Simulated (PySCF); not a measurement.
**What settings do to a single point of Gd(CN)3**

The sound run of Gd(CN)3 (singlet in the valence; each metal's 4f electrons, 7 of them, lie in its core potential, out of spins and levels) uses PySCF 2.14.0, RKS PBE0, Gd lcecp-1-SVP with ECP53, C def2-SVP, N def2-SVP; non-relativistic Hamiltonian with scalar-relativistic core potentials where named; density fitting; no spin-orbit coupling, grid (50, 194), threshold 1e-8 Eh and 55 cycles, at the relaxed geometry:

```xyz
7

Gd    0.0000    0.0000    0.0000
C     2.3711    0.0000    0.0000
N     3.5378    0.0000    0.0000
C    -1.1856    2.0535    0.0000
N    -1.7689    3.0638    0.0000
C    -1.1856   -2.0535    0.0000
N    -1.7689   -3.0638    0.0000
```

There Gd1 has a Mulliken charge of 1.44 e and the dipole about the centre of mass is 0.00 D. Each run below changes one thing and starts from free metal ions and neutral atoms unless it says otherwise; with 55 cycles, smearing, a level shift and second-order steps follow where DIIS fails, and their cycles count. Energy shifts count from the sound run. On f atoms grids over 110 angular points are at least (60, 302).

```tsv
change	outcome	cycles	energy shift (eV)	largest force component (eV/Å)	charge on Gd1 (e)	dipole about the centre of mass (D)
threshold 1e-06	converged	7	0.0000	0.01	1.44	0.00
all coordinates × 0.94	converged	8	1.46	10.67	1.27	0.00
charge changed by -3, spin kept, limit 69 cycles	refused	–	–	–	–	–
grid (40, 110)	converged	9	-0.0134	0.02	1.44	0.00
```

(1) How does the run with this change end: cycle limit 5?

Forces carry noise of the integration grid, about 0.01 to 0.03 eV/Å.

A frequency check found unstable modes (1, the lowest at -20 cm⁻¹), so the relaxed geometry is a saddle point, or these are noise. An lcecp potential fixes the number of 4f electrons, so in runs with it no electron can move into or out of that shell.

## Answers

(1) outcome not converged, cycles 5.

Time and hardware: 6 of the runs behind this (PySCF; inputs of 7 atoms; 1 unconverged or failed) lasted 2.1 to 45 s of wall time each (median 7.4 s), on 2 threads of AMD EPYC 7R43 (Zen 3). The hosts were shared, so the times are rough.
